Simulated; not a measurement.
Input (CCSD(T)/def2-QZVPP):
A basis named .json is the Basis Set Exchange file of that set.

Input:
```yaml
crystal:
  periodic: [false, false, false]
  atoms:
    - {symbol: Mg, position_ang: [-0.00000000, -0.00000000, -1.77413315]}
    - {symbol: Br, position_ang: [0.00000000, 0.00000000, 0.60827422]}
basis:
  gaussian:
    orbitals: def2-QZVPP.json
magnetization: {spin_polarized: true, initial_magnetization: 1}
correlation: {method: ccsd_t, electrons: outside_noble_gas}
```

Output:

```
Functional definition: HF
integrals: 0.60 GiB planned
1008 factors; integrals over basis functions are off by at most 1.1e-3 eV
mean field: 0.73 GiB planned
mean field evaluation 1: about -75433.1292 eV, gradient 8.8e0 eV
mean field evaluation 2: about -75433.1517 eV, gradient 8.9e0 eV
mean field evaluation 4: about -75434.0774 eV, gradient 1.7e0 eV
mean field evaluation 8: about -75434.1611 eV, gradient 3.4e-1 eV
mean field evaluation 16: about -75434.1646 eV, gradient 1.0e-5 eV
mean field evaluation 32: about -75430.9037 eV, gradient 3.9e-1 eV
mean field evaluation 64: about -75430.9129 eV, gradient 6.8e-3 eV
mean field evaluation 96: about -75430.0715 eV, gradient 9.7e-3 eV
mean field -75434.16461434 eV, -2772.1544184636 hartree, gradient 2.9e-6 eV, S^2 0.751341; 1 other end points of the search recorded, 0 dependent functions left out
determinant -75434.16461434 eV, -2772.1544184636 hartree, with singles and doubles -75439.92400553 eV, -2772.3660721863 hartree
determinant -75430.91291092 eV, -2772.0349205672 hartree, with singles and doubles -75436.75756112 eV, -2772.2497075006 hartree
19 core orbitals not correlated
reference -75434.16461434 eV, -2772.1544184636 hartree; 5, 4 occupied and 128, 129 virtual orbitals, 1008 factors
second order -5.31476601 eV of doubles, -0.00000000 eV of singles
coupled cluster: 1.17 GiB planned
cycle   1  -5.70972311 eV  change   -5.8e-1 eV  update   2.0e-2
cycle   2  -5.73051814 eV  change   -2.1e-2 eV  update   6.4e-3
cycle   3  -5.73134511 eV  change   -8.3e-4 eV  update   3.0e-3
cycle   4  -5.73135238 eV  change   -7.3e-6 eV  update   1.3e-3
cycle   5  -5.73152496 eV  change   -1.7e-4 eV  update   4.9e-4
cycle   6  -5.73161970 eV  change   -9.5e-5 eV  update   1.6e-4
cycle   7  -5.73165270 eV  change   -3.3e-5 eV  update   5.9e-5
cycle   8  -5.73166058 eV  change   -7.9e-6 eV  update   2.5e-5
cycle   9  -5.73165398 eV  change    6.6e-6 eV  update   7.7e-6
perturbative correction -0.24866027 eV, -0.0091380962 hartree
Total energy: -75440.14492858 eV, -2772.3741909585 hartree
```
